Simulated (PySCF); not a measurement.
H3AlO3, charge +1, doublet, at a GFN2-xTB geometry (such geometries of metal compounds can be far from the true shape; here all three Al–O–H angles are straight, which isn't shown to be a minimum) (a state made from the parent by changing its charge; the spin is typed, not shown lowest).

Input for PySCF:
```python
from pyscf import gto, scf, dft, solvent

mol = gto.M(
    atom='''
Al    0.000000   -0.000000   -0.000000
O    -1.249260   -1.063120   -0.125058
H    -1.976298   -1.681829   -0.197838
O    -0.049204    1.426881   -0.817377
H    -0.077840    2.257289   -1.293069
O     1.298464   -0.363761    0.942435
H     2.054137   -0.575460    1.490908
''',
    basis='cc-pvdz',
    charge=1,
    spin=1,
    verbose=3,
)

mf = dft.UKS(mol)
mf.xc = 'pbe'
mf = mf.PCM()
mf.with_solvent.method = 'IEF-PCM'
mf.with_solvent.eps = 46.826
mf.kernel()
```

**Question.** What nuclear repulsion energy does PBE/cc-pVDZ, IEF-PCM(dimethylsulfoxide) (PySCF) give?

**Answer.** 164.4079 Eh

**Question.** Predict the total energy from PBE/cc-pVDZ, IEF-PCM(dimethylsulfoxide).

**Answer.** -469.4007 Eh

**Question.** What is the computed number of basis functions (PBE/cc-pVDZ, IEF-PCM(dimethylsulfoxide))?

**Answer.** 75

**Question.** Predict the HOMO energy from PBE/cc-pVDZ, IEF-PCM(dimethylsulfoxide).

**Answer.** -8.88 eV

**Question.** Give the Mulliken (on the basis functions themselves) charges in atom order at the level PBE/cc-pVDZ, IEF-PCM(dimethylsulfoxide).

**Answer.** Al1 1.02, O2 -0.22, H3 0.21, O4 -0.22, H5 0.21, O6 -0.22, H7 0.21

**Question.** Predict the <S^2> from PBE/cc-pVDZ, IEF-PCM(dimethylsulfoxide).

**Answer.** 0.753

These values belong to the state on which the SCF converged, which isn't shown to be the lowest.

**Question.** Roughly what does it cost on one core?

**Answer.** very roughly 22 core-seconds.
